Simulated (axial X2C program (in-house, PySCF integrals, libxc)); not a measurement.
The numbers below are computed, except where a source is named.
RgCl: input and output of an EOM-EE-CCSD run

Program: an in-house all-electron X2C program for linear molecules (integrals from PySCF).

Input and command:
```json
{"zs": [111, 17], "q": 0, "bas": ["dyall-acv3z", "dyall-av3z"], "r0": 2.2, "eom": "ee", "thr": -2.0, "nmax": 88}
```
```bash
python soeom.py task.json out
```

Keys: zs atomic numbers; q charge; bas basis sets; r0 starting distance in Å; eom kind of EOM run; thr threshold in hartree for freezing inner shells (an s shell follows its p shell); nmax most natural virtual spinors.

Output at R = 2.211 Å (near the PBE0 minimum at charge 0 of the determinant lowest at the starting distance; the state shown can have its own minimum elsewhere), reference RgCl:

```
two-component X2C + atomic mean field  HF
basis functions 285  fitting functions 1291  grid points 5079
iter        total energy     max residual
   1     -46546.770708025     2.25e+01
   2     -46547.978145138     1.82e-02
   3     -46547.981016478     8.44e-03
   4     -46547.981623175     4.68e-03
   5     -46547.981856118     5.87e-04
   6     -46547.981921254     3.19e-04
   7     -46547.981946486     1.56e-04
   8     -46547.981951421     8.96e-05
   9     -46547.981953277     5.40e-05
  10     -46547.981954171     3.01e-05
  11     -46547.981954516     1.72e-05
  12     -46547.981954632     1.14e-05
  13     -46547.981954654     7.23e-06
  14     -46547.981954660     3.59e-06
  15     -46547.981954662     1.30e-06
converged
one-electron -63438.25457118  Coulomb 17219.78716390  exact exchange -720.71599100  xc functional 0.00000000  nuclear repulsion 451.63156807  atomic mean-field constant -60.43012446
correlated 18  virtual 330  natural virtual 88  E(MP2) -0.587094958  MP2 remainder -0.118623002
iter   CCSD correlation   residual
   1     -0.445639266   1.68e-01
   2     -0.459614025   7.12e-02
   3     -0.463943823   3.24e-02
   4     -0.464327527   1.37e-02
   5     -0.464525072   6.19e-03
   6     -0.464563186   2.42e-03
   7     -0.464572464   1.28e-03
   8     -0.464589730   7.18e-04
   9     -0.464583639   4.34e-04
  10     -0.464588098   2.58e-04
  11     -0.464585433   1.54e-04
  12     -0.464587042   8.35e-05
  13     -0.464586662   4.26e-05
  14     -0.464586929   1.87e-05
  15     -0.464586997   6.90e-06
  16     -0.464586965   3.40e-06
  17     -0.464586947   1.90e-06
(T) -0.014725549  T1 0.0341  D1 0.0881  max T2 0.048
EOM-EE-CCSD roots
2*Omega      energy/Eh   energy/eV  one-particle weight
    0       0.06548958      1.7821      0.956
    0       0.07856321      2.1378      0.946
    0       0.12808492      3.4854      0.953
    0       0.14372049      3.9108      0.950
    0       0.18720986      5.0942      0.933
    2       0.04211633      1.1460      0.956
    2       0.08088403      2.2010      0.954
    2       0.13089535      3.5618      0.949
    2       0.14127233      3.8442      0.941
    4       0.03596100      0.9785      0.954
    4       0.06430381      1.7498      0.958
    4       0.13992012      3.8074      0.941
    6       0.06301471      1.7147      0.959
```
T1 in the output is the amplitude norm over the root of the electron number; divide by √2 for the Lee–Taylor value.

Reference electrons by ω block (each with its −ω partner): 1/2: 35, 3/2: 19, 5/2: 8, 7/2: 2. Root energies count from the CCSD energy of the reference. All roots sought are printed; those with a small one-particle weight need a further excitation, are placed far too high, and may in truth lie low or lowest. Inner shells are frozen, and levels at this size can be off by some tenths of an eV.

A run of the calculation behind this (2 atoms in its input) took 85 s on one thread of Intel Xeon at 2.3 GHz. The host was shared with other jobs, which can slow a run.
